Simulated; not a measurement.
`[SH][Zn][Cl]` + `O[SiH3]` → `[SiH3][O][Zn][Cl]` + H₂S at 500 K and 1 bar (ligand exchange at a Zn–S bond).

Gas-phase electronic energies from the program, PBE0-D4/def2-TZVP geometries. CBS: MP2 limit from def2 TZ/QZ plus the TZ coupled-cluster correction, frozen cores. This one scheme is used for every species. Scalar relativity is left out up to krypton. Each species was taken in one conformer, which may not be the lowest.

```tsv
species	CCSD(T)/CBS energy (Eh)	H − E (kJ/mol)	S (J/(mol·K))
`[SH][Zn][Cl]`	-2636.62673	55.8	341.8
`O[SiH3]`	-366.69042	127.4	292.9
`[SiH3][O][Zn][Cl]`	-2604.33020	120.4	415.6
H₂S	-398.97279	57.0	224.0
```

H − E and S are ideal-gas, rigid-rotor, harmonic terms from PBE0-D4/def2-TZVP, for one conformer and one mirror image of each species. 1 Eh = 2625.50 kJ/mol, R = 8.31446 J/(mol·K).

Problem. By hand: ΔE, ΔH, ΔS and ΔG.

Solution. ΔE = (-2604.33020) + (-398.97279) − (-2636.62673) − (-366.69042) = 0.01416 Eh = 37.2 kJ/mol. Δ(H − E) = 120.4 + 57.0 − 55.8 − 127.4 = -5.8, so ΔH = 31.4 kJ/mol. ΔS = 415.6 + 224.0 − 341.8 − 292.9 = 4.9 J/(mol·K). ΔG = 31.4 − 500 × (4.9)/1000 = 28.9 kJ/mol.

Problem. By hand: the equilibrium constant, and the temperature at which ΔG would vanish if ΔH and ΔS stayed fixed.

Solution. log₁₀ K = −ΔG/(RT ln 10) = -3.0. ΔG = 0 at ΔH/ΔS = 6408 K, far beyond where these terms or the molecules hold.

The number of gas molecules stays the same, so ΔS is small and ΔH decides. A doubt of 5 kJ/mol in ΔE shifts log₁₀ K by 0.5 here. Other conformers and mirror images would add mixing entropy, several J/(mol·K) or more a flexible species. Modes under 60 cm⁻¹, often nearly free rotors, make the harmonic entropy too high. These are equilibria of isolated gas molecules and say nothing of rates. Largest T1 diagnostic: 0.015 (customary marks: 0.02 for closed shells, 0.045 for open ones).

Wall-clock times of runs on species here (3 to 7 atoms): PBE0-D4/def2-TZVP relaxation (4 runs), 0.6 to 40 s each; PBE0-D4/def2-TZVP vibrational analysis (4 runs), 2.9 to 87 s each. They ran on 2 to 4 threads of Arm Neoverse V1 or Arm Neoverse V2 (where recorded). Some hosts were shared, and the program was a development build.
